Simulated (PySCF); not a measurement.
NICS in isomers of C7H10OSSi.

Definitions: NICS(0) = −σiso at the ring centroid; NICS(1) = −σiso and NICS(1)zz = −σzz at ±1 Å along the ring normal z. Level: GIAO PBE0/pcSseg-1 (PySCF, non-relativistic, gas phase) on the GFN2-xTB geometries, one conformer each. Atom numbers follow the mapped SMILES.

Problem. Order these rings by mean NICS(1)zz, lowest (most negative) first (ppm).
A. ring C3–C4–C8–Si9–C10 in `[CH:1]#[C:2][C:3]1=[C:4]([S@@:5]([CH3:6])=[O:7])[CH2:8][SiH2:9][CH2:10]1`
B. ring C2–C3–C4–C5 in `[CH2:1]=[C:2]1[CH:3]=[CH:4]/[C:5]1=[CH:6]\[S:7][SiH2:8][O:9][CH3:10]`
C. ring C3–C4–C5–C6–C7–C8 in `[CH3:1][S:2][c:3]1[cH:4][cH:5][cH:6][cH:7][c:8]1[O:9][SiH3:10]`
D. ring C2–C3–C4–C5 in `[CH2:1]=[C:2]1[CH:3]=[CH:4]/[C:5]1=[CH:6]/[S:7][SiH2:8][O:9][CH3:10]`
E. ring C3–C4–C5–C10 in `[CH3:1][O:2][C:3]1=[CH:4][C@@H:5]2[C:6]([S:7][SiH3:8])=[CH:9][C@H:10]12`
F. ring C6–C7–C8–C9–S10 in `[CH3:1]/[CH:2]=[CH:3]/[O:4][SiH2:5][c:6]1[cH:7][cH:8][cH:9][s:10]1`
G. ring C2–C3–C4–C7 in `[CH2:1]=[C:2]1[CH:3]=[C:4]([O:5][SiH3:6])/[C:7]1=[CH:8]/[S:9][CH3:10]`

Solution. F (-28.2), C (-25.7), E (-2.9), A (0.0), B (3.6), G (5.3), D (6.4).

```
                          SMILES                                                      ring  NICS(0)  NICS(1)  NICS(1)zz   HOMA  rms pucker (Å)  ring atoms with four or more neighbours
            C/C=C/O[SiH2]c1cccs1         5-membered ring with S; formal bonds all aromatic    -12.5    -11.7      -28.2   0.80            0.00                                        0
               CSc1ccccc1O[SiH3]          6-membered carbocycle; formal bonds all aromatic     -9.2    -10.8      -25.7   0.99            0.00                                        0
COC1=C[C@@H]2C(S[SiH3])=C[C@H]12    4-membered carbocycle; formal bonds 1 double, 3 single     -8.1     -3.0       -2.9      –            0.00                                        2
    C#CC1=C([S@@](C)=O)C[SiH2]C1  5-membered ring with Si; formal bonds 1 double, 4 single     -2.5     -2.7        0.0      –            0.00                                        3
          C=C1C=C/C1=C\S[SiH2]OC    4-membered carbocycle; formal bonds 1 double, 3 single      4.5     -2.5        3.6  -0.75            0.00                                        0
        C=C1C=C(O[SiH3])/C1=C/SC    4-membered carbocycle; formal bonds 1 double, 3 single     -0.5     -2.1        5.3  -0.69            0.00                                        0
          C=C1C=C/C1=C/S[SiH2]OC    4-membered carbocycle; formal bonds 1 double, 3 single      6.0     -1.4        6.4  -0.71            0.00                                        0
```

NICS(0) gives another order. The isotropic NICS(1) gives the same order. Over the 5 rings with a HOMA value its correlation coefficient with NICS(1)zz is -0.99. HOMA uses Krygowski's 1993 parameters; it is left out where a ring has a four-coordinate atom, a triple bond, no multiple bond or a kind of bond without parameters. NICS(1) and NICS(1)zz are means over the two faces.

Time and hardware: 7 timed runs behind this (PBE0/pcSseg-1 NMR shielding; inputs of 20 atoms) needed 43 s to 2.8 min of wall time each (median 90 s), on one thread of various Arm Neoverse and Intel Xeon processors. The hosts were shared, so the times are rough.
